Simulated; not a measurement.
Lv I, 116 electrons, occupied as [Rn] 5f14 6d10 7s2 7p(up 2.25, down 1.75) (fractional occupations, a model configuration).

Calculated with a radial shooting solver on a logarithmic mesh with Libxc functionals: scalar-relativistic Kohn-Sham, PBE, spin-polarised, spherical densities, point nucleus.

Energy parts (Ry):
total: -103813.9688
kinetic: 146788.9943
electron-nucleus: -285378.9938
Hartree: 36245.8857
exchange-correlation: -1469.8551

Orbitals (lengths in bohr, moments of r in powers of bohr; r(max) is where P^2 peaks):
orbital  occ.  eigenvalue (Ry)    r(max)      <r^2>
1s up       1        -15776.15  0.004630  0.0001203
1s down     1        -15776.15  0.004630  0.0001203
2s up       1        -3275.801   0.03146   0.001745
2s down     1        -3275.800   0.03146   0.001745
2p up       3        -2359.410   0.03033   0.001945
2p down     3        -2359.410   0.03033   0.001945
3s up       1        -885.2725   0.09219    0.01152
3s down     1        -885.2723   0.09219    0.01152
3p up       3        -642.8401    0.1030    0.01457
3p down     3        -642.8399    0.1030    0.01457
3d up       5        -513.1595   0.08574    0.01255
3d down     5        -513.1594   0.08574    0.01255
4s up       1        -258.1053    0.2051    0.05151
4s down     1        -258.1051    0.2051    0.05151
4p up       3        -180.1309    0.2348    0.06802
4p down     3        -180.1306    0.2348    0.06802
4d up       5        -130.8844    0.2379    0.07356
4d down     5        -130.8841    0.2379    0.07356
4f up       7        -86.57133    0.1998    0.06586
4f down     7        -86.57108    0.1998    0.06586
5s up       1        -69.97914    0.4073     0.1962
5s down     1        -69.97865    0.4073     0.1962
5p up       3        -43.88851    0.4752     0.2725
5p down     3        -43.88808    0.4752     0.2725
5d up       5        -25.69233    0.5213     0.3460
5d down     5        -25.69178    0.5213     0.3460
6s up       1        -14.28900    0.7941     0.7756
6s down     1        -14.28774    0.7941     0.7756
5f up       7         -9.22794    0.5661     0.4734
5f down     7         -9.22719    0.5660     0.4734
6p up       3         -6.92385    0.9740      1.232
6p down     3         -6.92277    0.9741      1.232
6d up       5         -1.93445     1.215      2.256
6d down     5         -1.93029     1.215      2.247
7s up       1         -1.62503     1.723      4.215
7s down     1         -1.61198     1.720      4.196
7p up    2.25         -0.39034     2.504      10.63
7p down  1.75         -0.37023     2.500      10.76

The highest occupied level is 7p down at -5.037 eV. Summed over all electrons, <r^2> = 97.15 bohr^2, which gives a Langevin (diamagnetic) susceptibility term of -76.9 x 10^-6 cm^3/mol.

Run time: the run behind this needed 0.58 s of wall time on one thread (processor not recorded).
